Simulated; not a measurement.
Reaction (formal hydrolysis of a Zn–C bond): `C[CH2][Zn][NH2]` + H₂O → `[NH2][Zn][OH]` + `CC`

Program: an electronic-structure code. Geometries: PBE0-D4/def2-TZVP. ΔE: electronic, gas phase. CCSD(T)/CBS adds triple-zeta CCSD(T) − MP2 to the extrapolated MP2 energy (def2 sets, frozen cores). This one scheme is used for every species. Functionals use def2-TZVPP. B3LYP here is the variant with VWN-RPA as its local correlation; programs differ in this. Scalar relativity is left out up to krypton. Each species was taken in one conformer, which may not be the lowest.

`C[CH2][Zn][NH2]`:

```xyz
11

C     1.013    1.501   -0.201
C    -0.105    0.676   -0.835
Zn   -0.616   -0.925    0.135
N    -1.177   -2.450    0.960
H     1.938    0.927   -0.099
H     1.251    2.388   -0.798
H     0.746    1.852    0.799
H     0.179    0.372   -1.848
H    -1.004    1.290   -0.956
H    -1.667   -2.384    1.841
H    -0.559   -3.247    1.001
```

H₂O:

Z-matrix (Å, degrees):
```
O
H 1 0.960
H 1 0.960 2 105.1
```

`[NH2][Zn][OH]`:

Cartesian coordinates in Å:
```
N 1.055 0.666 0.720
Zn -0.228 -0.021 -0.356
O -1.415 -0.520 -1.572
H 1.822 0.048 0.947
H 0.735 1.088 1.580
H -1.970 -1.260 -1.320
```

`CC`:

```xyz
8

C    -0.741   -0.164   -0.027
C     0.741    0.164    0.027
H    -0.988   -0.748   -0.917
H    -1.053   -0.745    0.844
H    -1.349    0.744   -0.052
H     0.988    0.748    0.917
H     1.053    0.744   -0.844
H     1.349   -0.744    0.052
```

| level | ΔE (kcal/mol) |
| --- | --- |
| PBE-D4 | -14.8 |
| CAM-B3LYP-D4 | -17.2 |
| B3LYP | -17.5 |
| MP2/def2-QZVPP | -15.9 |

(1) What does CCSD(T)/CBS give? (Best estimate.)

(2) What do rigid-rotor, harmonic-oscillator terms from PBE0-D4/def2-TZVP frequencies (298.15 K, 1 bar) make of the CCSD(T)/CBS value? (Best estimate.)

Largest T1 diagnostic among the species: 0.017.

Answers

(1) The calculation gave: -15.9 kcal/mol. The listed levels differ from it by 1.1, -1.3, -1.6, 0.0 kcal/mol.

(2) The program gave: ΔZPE = +1.3 kcal/mol, ΔH = -15.4 kcal/mol, ΔS = -14 J/(mol·K), ΔG = -14.4 kcal/mol.

The D4 term adds +1.1 kcal/mol with B3LYP and +0.6 kcal/mol with PBE0; it sums over pairs of atoms, weighted by their polarisabilities, and B3LYP, whose exchange is more repulsive, gets the larger term. In def2-TZVPP, CCSD(T) changes the Hartree–Fock value by +4.3 kcal/mol (the triples alone add +0.6 kcal/mol) and MP2 by +4.6 kcal/mol. Leaving LDA and LC-ωPBE aside and taking each functional with its dispersion term where it has one, the values, not all of them listed here, spread over 3.2 kcal/mol, from B97M-V to revPBE-D4. LDA lies +1.4 kcal/mol from PBE without D4.

Wall times of runs on species here (3 to 11 atoms): revPBE-D4/def2-TZVPP single point (4 runs), 0.2 to 2.4 s each on 2 to 4 threads; PBE0-D4/def2-TZVPP single point (4 runs), 0.2 to 3.6 s each on 2 to 4 threads; CAM-B3LYP-D4/def2-TZVPP single point (4 runs), 0.25 to 4.1 s each on 2 to 4 threads; B97M-V/def2-TZVPP single point (4 runs), 0.55 to 11 s each on 2 to 4 threads; PBE0-D4/def2-TZVP relaxation (4 runs), 0.8 to 53 s each on 2 to 4 threads; CCSD(T)/def2-QZVPP single point (2 runs), 1.4 s to 4.8 min each on 2 threads. The processor was Arm Neoverse V1 (where recorded). Some hosts were shared with other jobs. The program was a development build.
